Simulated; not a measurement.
Reactions of F2H2OSeTi, SMILES `[OH][Ti]([F])([F])[SeH]`.

Calculated with an electronic-structure code (gas phase, PBE0-D4/def2-TZVP geometries, no zero-point term in ΔE). CCSD(T)/CBS is the MP2 limit (def2-TZVPP, def2-QZVPP) plus CCSD(T) − MP2 in def2-TZVPP, frozen cores. This one scheme is used for every species. DFT in def2-TZVPP. For Br, Se, Ti outer-core shells are correlated without core-valence functions, which leaves a few kJ/mol of doubt a bond. Scalar relativity is left out up to krypton. Each species was taken in one conformer, which may not be the lowest.

| reaction | PBE-D4 (kJ/mol) | r2SCAN-D4 (kJ/mol) | MP2/CBS(def2) (kJ/mol) |
| --- | --- | --- | --- |
| `[OH][Ti]([F])([F])[SeH]` + H₂S → `[OH][Ti]([F])([F])[SH]` + H₂Se | 7 | 7 | 12 |
| `[OH][Ti]([F])([F])[SeH]` + H–F → `[F][Ti]([F])([F])[SeH]` + H₂O | -40 | -42 | -26 |
| `[OH][Ti]([F])([F])[SeH]` + `C[SeH]` → `C[Se][Ti]([OH])([F])[F]` + H₂Se | -3 | -2 | -4 |
| `[OH][Ti]([F])([F])[SeH]` + HCl → `[F][Ti]([F])([Cl])[SeH]` + H₂O | -21 | -21 | -29 |
| `[OH][Ti]([F])([F])[SeH]` + HBr → `[OH][Ti]([F])([F])[Br]` + H₂Se | -47 | -51 | -48 |
| `[OH][Ti]([F])([F])[SeH]` + CH₃OH → `C[O][Ti]([F])([F])[SeH]` + H₂O | -22 | -21 | -30 |
| `[OH][Ti]([F])([F])[SeH]` + HCl → `[OH][Ti]([F])([Cl])[SeH]` + H–F | 18 | 20 | -5 |
| `[OH][Ti]([F])([F])[SeH]` + CH₃OH → `C[O][Ti]([OH])([F])[F]` + H₂Se | -37 | -40 | -35 |
| `[OH][Ti]([F])([F])[SeH]` + H–F → `[OH][Ti]([F])([F])[F]` + H₂Se | -66 | -72 | -47 |
| `[OH][Ti]([F])([F])[SeH]` + H₂O → `[OH][Ti]([OH])([F])[F]` + H₂Se | -18 | -22 | -10 |

Give the CCSD(T)/CBS values in the same order. (An estimate is asked.)

The calculation gave: 9, -30, -3, -22, -48, -26, 7, -41, -58, -18 kJ/mol.

Largest T1 diagnostic: 0.024, for `[OH][Ti]([F])([F])[SH]`.

Wall-clock times of runs on species here (2 to 10 atoms): PBE-D4/def2-TZVPP single point (19 runs), 0.2 to 7.5 s each on 2 to 4 threads, plus one NVIDIA H100 GPU for 3 of the runs; PBE0-D4/def2-TZVP vibrational analysis (13 runs), 0.8 s to 2.2 min each on 2 to 4 threads, plus one NVIDIA H100 GPU for one of the runs. They ran on various AMD EPYC, Arm Neoverse and Intel Xeon processors (where recorded). Some hosts and some GPUs were shared, so the times are rough. The program was a development build.
